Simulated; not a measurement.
Results of a calculation; reference values are marked as such.
All-electron atom: Pa III in [Rn] 5f2 6d1 (the NIST ground configuration). Code: a radial shooting solver on a logarithmic mesh with Libxc functionals. Model: Dirac Kohn-Sham, LDA (Slater exchange, Perdew-Wang correlation), spin-unpolarised, spherical densities, point nucleus; open shells are shared between the two j in proportion to 2j + 1; speed of light set to 685.18 atomic units (5 times the physical value, a model run).

Unscreened Slater integrals over Kohn-Sham orbitals (eV). Large and small components are both included.

\begin{tabular}{lr}
integral & value \\ \hline
F0(6d5/2,6d5/2) & 9.1074 \\
F2(6d5/2,6d5/2) & 4.8851 \\
F4(6d5/2,6d5/2) & 3.2736 \\
F0(6d5/2,6d3/2) & 9.1138 \\
F2(6d5/2,6d3/2) & 4.8885 \\
G2(6d5/2,6d3/2) & 4.8885 \\
G4(6d5/2,6d3/2) & 3.2759 \\
F0(6d5/2,5f7/2) & 11.099 \\
F2(6d5/2,5f7/2) & 3.8224 \\
F4(6d5/2,5f7/2) & 2.0722 \\
G1(6d5/2,5f7/2) & 2.2404 \\
G3(6d5/2,5f7/2) & 1.6977 \\
G5(6d5/2,5f7/2) & 1.2842 \\
F0(6d5/2,5f5/2) & 11.100 \\
F2(6d5/2,5f5/2) & 3.8198 \\
F4(6d5/2,5f5/2) & 2.0699 \\
G1(6d5/2,5f5/2) & 2.2348 \\
G3(6d5/2,5f5/2) & 1.6944 \\
G5(6d5/2,5f5/2) & 1.2819 \\
F0(6d3/2,6d3/2) & 9.1203 \\
F2(6d3/2,6d3/2) & 4.8919 \\
F0(6d3/2,5f7/2) & 11.112 \\
F2(6d3/2,5f7/2) & 3.8322 \\
G3(6d3/2,5f7/2) & 1.7049 \\
G5(6d3/2,5f7/2) & 1.2894 \\
F0(6d3/2,5f5/2) & 11.114 \\
F2(6d3/2,5f5/2) & 3.8295 \\
G1(6d3/2,5f5/2) & 2.2458 \\
G3(6d3/2,5f5/2) & 1.7016 \\
F0(5f7/2,5f7/2) & 18.169 \\
F2(5f7/2,5f7/2) & 9.0059 \\
F4(5f7/2,5f7/2) & 5.8517 \\
F6(5f7/2,5f7/2) & 4.2832 \\
F0(5f7/2,5f5/2) & 18.177 \\
F2(5f7/2,5f5/2) & 9.0103 \\
F4(5f7/2,5f5/2) & 5.8547 \\
G2(5f7/2,5f5/2) & 9.0100 \\
G4(5f7/2,5f5/2) & 5.8545 \\
G6(5f7/2,5f5/2) & 4.2853 \\
F0(5f5/2,5f5/2) & 18.185 \\
F2(5f5/2,5f5/2) & 9.0146 \\
F4(5f5/2,5f5/2) & 5.8576 \\
\end{tabular}

The calculation behind this took 0.17 s on one thread (processor not recorded).
